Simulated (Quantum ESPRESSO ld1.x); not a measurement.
These are the eigenvalues of the occupied orbitals of an atom or ion with whole-number occupations (eV). All-electron calculation, scalar-relativistic Kohn-Sham, LDA (Slater exchange, VWN5 correlation), spin-polarised, spherical densities, point nucleus. Program: ld1.x of Quantum ESPRESSO 7.5.

1s up: -116610
1s down: -116608
2s up: -24614.3
2s down: -24613.3
2p up: -21121.9
2p down: -21120.5
3s up: -8686.00
3s down: -8684.47
3p up: -7703.04
3p down: -7701.32
3d up: -6878.17
3d down: -6876.63
4s up: -4286.94
4s down: -4279.53
4p up: -3915.17

Which element is it, and in what charge state? The configuration may be excited. Open shells, if any, are filled with parallel spins first.

Answer. Z = 91, protactinium, charge +60: Pa60+ in [Ar] 3d10 4s2 4p1. The list shows which subshells hold electrons but not how many an open one holds; the 1s level, -4285.3 hartree, gives Z - s = 92.6 by -(Z - s)^2/2, which with screening and relativity narrows Z to a few neighbours, and the depths of the outer levels then fix element, charge and occupations together.

The run behind this took 0.73 s of wall time on one thread (processor not recorded).
